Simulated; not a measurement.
Reactions of `C[SiH2]BN`.

Computed with an electronic-structure code on PBE0-D4/def2-TZVP structures; ΔE is electronic, products minus reactants. CBS: MP2 limit from def2 TZ/QZ plus the TZ coupled-cluster correction, frozen cores. This one scheme is used for every species. DFT in def2-TZVPP. For Br, Ti outer-core shells are correlated without core-valence functions, which leaves a few kJ/mol of doubt a bond. Scalar relativity is left out up to krypton. One conformer a species, not always the lowest.

| reaction | ωB97M-V (eV) | PBE-D4 (eV) | PBE0-D4 (eV) |
| --- | --- | --- | --- |
| `C[SiH2]BN` + HCl → `C[SiH2]BCl` + NH₃ | 0.51 | 0.50 | 0.50 |
| `C[SiH2]BN` + `N[SiH2]F` → `C[SiH2]N[SiH2]F` + `BN` | -0.85 | -0.65 | -0.72 |
| `C[SiH2]BN` + disilane → `NB[SiH2][SiH3]` + `C[SiH3]` | -0.10 | -0.11 | -0.11 |
| `C[SiH2]BN` + `[SH][Ti]([Cl])([Cl])[Cl]` → `C[SiH2][S][Ti]([Cl])([Cl])[Cl]` + `BN` | -1.07 | -0.98 | -1.02 |
| `C[SiH2]BN` + `O=COCS` → `C[SiH2]BS` + `NCOC=O` | 0.34 | 0.27 | 0.27 |
| `C[SiH2]BN` + H₂O → `C[SiH2]BO` + NH₃ | 0.07 | 0.10 | 0.10 |
| `C[SiH2]BN` + HBr → `NBBr` + `C[SiH3]` | -1.09 | -0.98 | -1.03 |
| `C[SiH2]BN` + H₂O → `NBO` + `C[SiH3]` | -1.47 | -1.30 | -1.35 |
| `C[SiH2]BN` + `[NH2][AlH2]` → `C[SiH2][NH][AlH2]` + `BN` | -0.83 | -0.64 | -0.70 |
| `C[SiH2]BN` + `S[SiH](Cl)Cl` → `C[SiH2]S[SiH](Cl)Cl` + `BN` | -1.00 | -0.90 | -0.95 |

Problem. Give the CCSD(T)/CBS values in the same order. (Best estimate.)

Solution. The program gave: 0.47, -0.83, -0.10, -1.11, 0.31, 0.09, -1.08, -1.37, -0.81, -0.98 eV.

Largest T1 diagnostic: 0.026, for `[SH][Ti]([Cl])([Cl])[Cl]`, so its coupled-cluster energy is less sure.

Wall-clock times of runs on species here (2 to 13 atoms): PBE-D4/def2-TZVPP single point (24 runs), 0.25 to 6.5 s each on 2 to 4 threads, plus one NVIDIA H100 GPU for 2 of the runs; PBE0-D4/def2-TZVP vibrational analysis (20 runs), 0.8 s to 3.7 min each on 2 to 4 threads, plus one NVIDIA H100 GPU for one of the runs. They ran on various AMD EPYC, Arm Neoverse and Intel Xeon processors (where recorded). Some hosts and some GPUs were shared, so the times are rough. The program was a development build.
